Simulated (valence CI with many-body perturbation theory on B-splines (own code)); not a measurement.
E1 line list for Bh LXXVII

Calculated by relativistic CI+MBPT: three valence electrons over a frozen Dirac-Fock core [Ar] 3d10, a basis of 11 s, 11 p, 10 d, 8 f, 5 g, 2 h functions for each j, with the one-electron correlation potential Σ1, the two-electron term Σ2, the three-electron term Σ3, Breit, model QED; selected CI, second order for the rest, scaled by the run's own slope (own B-spline code, finite nucleus).

The last digits are not significant, and no measured levels were compared; by estimate large intervals hold to a few tenths of a per cent, small ones and those within an open d or f shell to about a per cent.

Lines 1 to 50 of 547 in falling wavelength, among levels below 22788 × 10³ cm⁻¹, chosen from the strongest by gf and those to the six lowest levels. Wavelengths and rates use the calculated energies. Electric multipoles are in the length gauge, E1 and E2 with the static RPA response of the core. Weak lines are less certain than strong ones. Lines between different terms over intervals too small for the method are left out, as are lines whose strength nearly cancels. Where a level lies close to another of its J and parity, the split of strength between their lines is uncertain. The highest levels of a list are the least certain.

Levels are named by their leading jj configuration (3d3/2^4 stands for four electrons in 3d with j = 3/2), which in mixed levels can hold well under half, so a name can repeat and another be missing. Letters in brackets count levels of one name in rising energy.

```
λ vac (Å)                          Upper                       Lower   A (s⁻¹)  S (a.u.)
    124.3             (4s^2 5p1/2) J=1/2             (4s^2 5s) J=1/2  4.40e+10  8.34e-02
    74.06      (4p1/2 4d3/2 4f5/2) J=9/2      (4s 4d3/2 4f5/2) J=9/2  2.17e+10  4.36e-02
    72.50         (4s 4p1/2 4d3/2) J=5/2          (4s^2 4d3/2) J=3/2  3.88e+10  4.38e-02
    72.49     (4s 4p1/2 4p3/2) J=3/2 [a]          (4s^2 4p3/2) J=3/2  7.72e+09  5.81e-03
    70.79      (4p1/2 4d3/2 4d5/2) J=9/2  (4s 4d3/2 4d5/2) J=7/2 [b]  2.55e+10  4.46e-02
    69.53      (4p1/2 4p3/2 4f5/2) J=9/2  (4s 4p3/2 4f5/2) J=7/2 [b]  3.35e+10  5.56e-02
    69.29      (4p1/2 4d3/2 4f5/2) J=9/2  (4s 4d3/2 4f5/2) J=7/2 [a]  5.30e+10  8.70e-02
    68.35  (4p1/2 4p3/2 4d5/2) J=7/2 [b]  (4s 4p3/2 4d5/2) J=5/2 [b]  3.87e+10  4.88e-02
    68.27     (4p1/2 4p3/2 4f7/2) J=11/2  (4s 4p3/2 4f7/2) J=9/2 [b]  5.04e+10  9.50e-02
    67.56         (4s 4p1/2 4f5/2) J=7/2          (4s^2 4f5/2) J=5/2  5.89e+10  7.17e-02
    67.32  (4p1/2 4p3/2 4f7/2) J=9/2 [b]  (4s 4p3/2 4f7/2) J=7/2 [b]  4.22e+10  6.35e-02
    67.31          (4p1/2 4d5/2^2) J=9/2          (4s 4d5/2^2) J=7/2  5.03e+10  7.58e-02
    67.01         (4s 4p1/2 4d5/2) J=7/2          (4s^2 4d5/2) J=5/2  5.38e+10  6.39e-02
    66.57         (4s 4p1/2 4p3/2) J=5/2          (4s^2 4p3/2) J=3/2  4.79e+10  4.19e-02
    66.42         (4s 4p1/2 4f7/2) J=9/2          (4s^2 4f7/2) J=7/2  7.26e+10  1.05e-01
    66.27      (4p1/2 4d3/2 4d5/2) J=9/2      (4s 4p3/2 4f5/2) J=9/2  3.05e+10  4.38e-02
    65.75          (4p1/2 4d5/2^2) J=5/2          (4s 4d5/2^2) J=3/2  4.81e+10  4.05e-02
    65.43     (4s 4p1/2 4f5/2) J=5/2 [b]          (4s^2 4f5/2) J=5/2  4.86e+10  4.03e-02
    65.00     (4s 4p1/2 4f7/2) J=7/2 [b]          (4s^2 4f7/2) J=7/2  5.56e+10  6.03e-02
    64.09         (4s 4p1/2 4f7/2) J=5/2          (4s^2 4f7/2) J=7/2  6.84e+10  5.33e-02
    63.78      (4p1/2 4p3/2 4d3/2) J=7/2      (4s 4p3/2 4d3/2) J=7/2  4.46e+10  4.57e-02
    63.68     (4s 4p1/2 4d5/2) J=5/2 [b]          (4s^2 4d5/2) J=5/2  5.44e+10  4.16e-02
    63.59          (4p1/2^2 4p3/2) J=3/2  (4s 4p1/2 4p3/2) J=3/2 [b]  5.13e+10  2.60e-02
    63.36  (4p1/2 4p3/2 4d5/2) J=5/2 [a]  (4s 4p3/2 4d5/2) J=3/2 [a]  4.90e+10  3.69e-02
    63.26             (4s 4p1/2^2) J=1/2          (4s^2 4p1/2) J=1/2  1.12e+11  2.79e-02
    63.09      (4p1/2 4p3/2 4f5/2) J=9/2      (4s 4d3/2 4d5/2) J=9/2  4.23e+10  5.24e-02
    62.87          (4p1/2^2 4d5/2) J=5/2      (4s 4p1/2 4d5/2) J=3/2  5.44e+10  4.00e-02
    62.45          (4p1/2 4d5/2^2) J=3/2          (4s 4d5/2^2) J=5/2  8.62e+10  4.14e-02
    62.14          (4p1/2^2 4f5/2) J=5/2      (4s 4p1/2 4f5/2) J=3/2  6.79e+10  4.82e-02
    62.10          (4p1/2^2 4d5/2) J=5/2  (4s 4p1/2 4d5/2) J=5/2 [b]  6.82e+10  4.84e-02
    62.01          (4p1/2 4d3/2^2) J=3/2          (4s 4d3/2^2) J=5/2  9.00e+10  4.24e-02
    61.99          (4p1/2 4d5/2^2) J=5/2          (4s 4d5/2^2) J=5/2  5.53e+10  3.90e-02
    61.89  (4p1/2 4p3/2 4f7/2) J=7/2 [b]  (4s 4p3/2 4f7/2) J=5/2 [a]  6.24e+10  5.85e-02
    61.61          (4p1/2 4d5/2^2) J=7/2          (4s 4d5/2^2) J=9/2  5.25e+10  4.85e-02
    61.56          (4p1/2^2 4f5/2) J=5/2  (4s 4p1/2 4f5/2) J=5/2 [b]  8.05e+10  5.56e-02
    61.55          (4p1/2^2 4f7/2) J=7/2      (4s 4p1/2 4f7/2) J=5/2  9.63e+10  8.87e-02
    60.91  (4p1/2 4p3/2 4f7/2) J=5/2 [b]      (4s 4p3/2 4f7/2) J=3/2  9.22e+10  6.17e-02
    60.73          (4p1/2^2 4f7/2) J=7/2  (4s 4p1/2 4f7/2) J=7/2 [b]  9.43e+10  8.34e-02
    60.72  (4p1/2 4p3/2 4d5/2) J=3/2 [a]  (4s 4p3/2 4d5/2) J=5/2 [a]  9.87e+10  4.36e-02
    60.69          (4p1/2 4d5/2^2) J=9/2          (4s 4d5/2^2) J=9/2  5.16e+10  5.70e-02
    60.58     (4s 4d3/2 4f7/2) J=7/2 [b]          (4s 4d5/2^2) J=9/2  4.27e+10  3.75e-02
    60.50     (4s 4p1/2 4p3/2) J=3/2 [b]          (4s^2 4p3/2) J=3/2  7.37e+10  3.22e-02
    60.50  (4p1/2 4p3/2 4f7/2) J=5/2 [a]  (4s 4p3/2 4f7/2) J=7/2 [a]  6.93e+10  4.54e-02
    60.08  (4p1/2 4p3/2 4d5/2) J=5/2 [a]  (4s 4p3/2 4d5/2) J=5/2 [a]  5.78e+10  3.71e-02
    59.91  (4p1/2 4p3/2 4f7/2) J=7/2 [a]  (4s 4p3/2 4f7/2) J=9/2 [a]  9.06e+10  7.69e-02
    59.78          (4p1/2^2 4f5/2) J=5/2      (4s 4p1/2 4f5/2) J=7/2  1.40e+11  8.85e-02
    59.62         (4s 4p1/2 4p3/2) J=1/2          (4s^2 4p3/2) J=3/2  8.06e+10  1.69e-02
    59.54          (4p1/2^2 4f7/2) J=7/2      (4s 4p1/2 4f7/2) J=9/2  1.37e+11  1.15e-01
    59.38          (4p1/2^2 4d3/2) J=3/2      (4s 4p1/2 4d3/2) J=5/2  1.55e+11  6.41e-02
    59.27  (4p1/2 4p3/2 4f5/2) J=7/2 [a]      (4s 4p3/2 4f5/2) J=9/2  8.56e+10  7.04e-02
```

Timing: the run behind this needed 2.6 min of wall time on one thread of Arm Neoverse N1. The host was shared with other jobs.
